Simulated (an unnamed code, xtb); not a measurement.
One start, two levels: WF6 (intended: SMILES [F][W]([F])([F])([F])([F])[F]), every atom displaced at random, sigma 0.10 A.

```xyz
7

W     -0.0100    -0.1758     0.0490
F     -0.1082    -0.1230    -1.9303
F      0.0070     0.0579     1.9487
F     -1.0977    -1.3268     0.0537
F      1.6465    -1.0225     0.0118
F     -1.6010     1.1082     0.0270
F      1.1634     1.4821    -0.1599
```
Charge 0, spin multiplicity 1.

With GFN2-xTB (xtb) the first stationary point (minimum) lies 30.3 kcal/mol below the start; the intended bonds are there; point group Oh.

Task: What does B3LYP (VWN5)-D3(BJ)/def2-TZVP with def2 ECPs, restricted as run in the unnamed code give from the same start?

Result: The same connectivity: the first stationary point (minimum) lies 70.7 kcal/mol below the start; the intended bonds are there; point group Oh.
Bonds (Å): W1–F2 1.846, W1–F3 1.846, W1–F4 1.846, W1–F5 1.846, W1–F6 1.846, W1–F7 1.846; angles (°): F2–W1–F3 180.0, F2–W1–F4 90.0, F2–W1–F5 90.0, F2–W1–F6 90.0, F2–W1–F7 90.0, F3–W1–F4 90.0, F3–W1–F5 90.0, F3–W1–F6 90.0, F3–W1–F7 90.0, F4–W1–F5 90.0, F4–W1–F6 90.0, F4–W1–F7 180.0, F5–W1–F6 180.0, F5–W1–F7 90.0 (the first ones only). Spin–orbit coupling is left out, which matters for heavy atoms. Bonds are judged by distance (1.2 times the sum of covalent radii, 1.32 for bridging hydrogen, 1.5 where pieces are held stiffly; atoms across a flat four-ring of two O, N, S or halogen bridges, and doubly bridged s-block atoms, are not joined).
